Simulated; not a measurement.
Reaction (substitution at a C–F bond): `BN=CF` + `CCO` → `B/N=C\OCC` + H–F

Program: an electronic-structure code. Geometries: PBE0-D4/def2-TZVP. ΔE: electronic, gas phase. CCSD(T)/CBS adds triple-zeta CCSD(T) − MP2 to the extrapolated MP2 energy (def2 sets, frozen cores). This one scheme is used for every species. DFT in def2-TZVPP. B3LYP here is the variant with VWN-RPA as its local correlation; programs differ in this. Each species was taken in one conformer, which may not be the lowest.

| level | ΔE (kJ/mol) | difference from CCSD(T)/CBS |
| --- | --- | --- |
| PBE-D4 | -22.9 | 6.3 |
| r2SCAN-D4 | -22.1 | 7.1 |
| PBE0-D4 | -24.4 | 4.8 |
| B3LYP-D4 | -21.8 | 7.4 |
| ωB97X-V | -19.3 | 9.9 |
| ωB97M-V | -19.6 | 9.6 |
| B2PLYP | -21.3 | 7.9 |
| PBE0 | -20.4 | 8.8 |
| B3LYP | -15.2 | 14.0 |
| HF/def2-TZVPP | -11.5 | 17.7 |
| MP2/def2-TZVPP | -32.6 | -3.4 |
| SCS-MP2/def2-TZVPP | -26.9 | 2.3 |
| CCSD/def2-TZVPP | -23.9 | 5.3 |
| HF/def2-QZVPP | -11.6 | 17.6 |
| SCS-MP2/def2-QZVPP | -28.4 | 0.8 |
| CCSD/CBS(def2) | -26.4 | 2.8 |
| CCSD(T)/CBS | -29.2 | 0 |

Largest T1 diagnostic among the species: 0.015.

In def2-TZVPP, CCSD(T) changes the Hartree–Fock value by −15.3 kJ/mol (the triples alone add −2.8 kJ/mol) and MP2 changes it by −21.2 kJ/mol. The D4 term adds −6.6 kJ/mol with B3LYP and −4.0 kJ/mol with PBE0; it sums over pairs of atoms, weighted by their polarisabilities, and B3LYP, whose exchange is more repulsive, gets the larger term.

CCSD(T)/CBS has its own doubt, a few kJ/mol and more with outer-core shells, so smaller differences from it don't rank the levels.

Wall-clock times of runs on species here (2 to 14 atoms): CCSD(T)/def2-QZVPP single point, 0.75 s on 2 threads; r2SCAN-D4/def2-TZVPP single point (4 runs), 0.5 to 4.2 s each on 2 to 4 threads; wB97M-V/def2-TZVPP single point (4 runs), 0.55 to 12 s each on 2 to 4 threads; PBE0-D4/def2-TZVP vibrational analysis (3 runs), 1.2 to 63 s each on 2 threads. They ran on Arm Neoverse V1 or Intel Xeon Platinum 8488C (where recorded). Some hosts were shared with other jobs. The program was a development build.
